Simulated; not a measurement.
Reactions of C₂H₅FSSi, SMILES `FC(S)=C[SiH3]`.

Program: an electronic-structure code. Geometries: PBE0-D4/def2-TZVP. ΔE: electronic, gas phase. CCSD(T)/CBS adds triple-zeta CCSD(T) − MP2 to the extrapolated MP2 energy (def2 sets, frozen cores). This one scheme is used for every species. Double bonds are as drawn, so ΔE can hold a change between cis and trans. DFT in def2-TZVPP. Elements past krypton have def2 core potentials. For In, Sn outer-core shells are correlated without core-valence functions, which leaves a few kJ/mol of doubt a bond. One conformer a species, not always the lowest.

```
                                                                              reaction  ωB97M-V (kcal/mol)  r2SCAN-D4 (kcal/mol)
      `F/C(S)=C\[SiH3]` + `[OH][In]([OH])[SH]` → `[OH][In]([SH])[O][SiH3]` + `C=C(F)S`               -21.8                 -21.1
              `F/C(S)=C\[SiH3]` + `[CH3][AlH][SH]` → `[CH3][AlH][S][SiH3]` + `C=C(F)S`               -11.6                 -11.7
`F/C(S)=C\[SiH3]` + `[OH][Sn]([F])([F])[F]` → `[F][Sn]([F])([F])[O][SiH3]` + `C=C(F)S`               -19.8                 -18.8
                                    `F/C(S)=C\[SiH3]` + HCl → `F/C(Cl)=C\[SiH3]` + H₂S                 3.9                   4.1
                             `F/C(S)=C\[SiH3]` + `C1NCS1` → `[SiH3]N1CSC1` + `C=C(F)S`                -7.8                  -7.1
                 `F/C(S)=C\[SiH3]` + `[SiH3]C1=CN1` → `[SiH3]C1=CN1[SiH3]` + `C=C(F)S`                -2.9                  -3.1
                                       `F/C(S)=C\[SiH3]` + PH₃ → `[SiH3]P` + `C=C(F)S`                -1.4                  -2.4
```

(1) Give the CCSD(T)/CBS values in the same order. (Estimate.)

Largest T1 diagnostic: 0.016, for `[OH][In]([OH])[SH]`.

Results:

(1) Computed: -22.7, -12.1, -21.0, 4.5, -8.0, -3.4, -2.1 kcal/mol.

Wall-clock times of runs on species here (2 to 12 atoms): PBE0-D4/def2-TZVPP single point (17 runs), 0.2 to 4.4 s each; B97M-V/def2-TZVPP single point (13 runs), 0.55 to 12 s each; PBE0-D4/def2-TZVP relaxation (17 runs), 0.6 to 93 s each; CCSD(T)/def2-TZVPP single point (17 runs), 0.25 s to 4.9 min each. They ran on 2 to 8 threads of various Arm Neoverse and Intel Xeon processors (where recorded). Some hosts were shared with other jobs. The program was a development build.
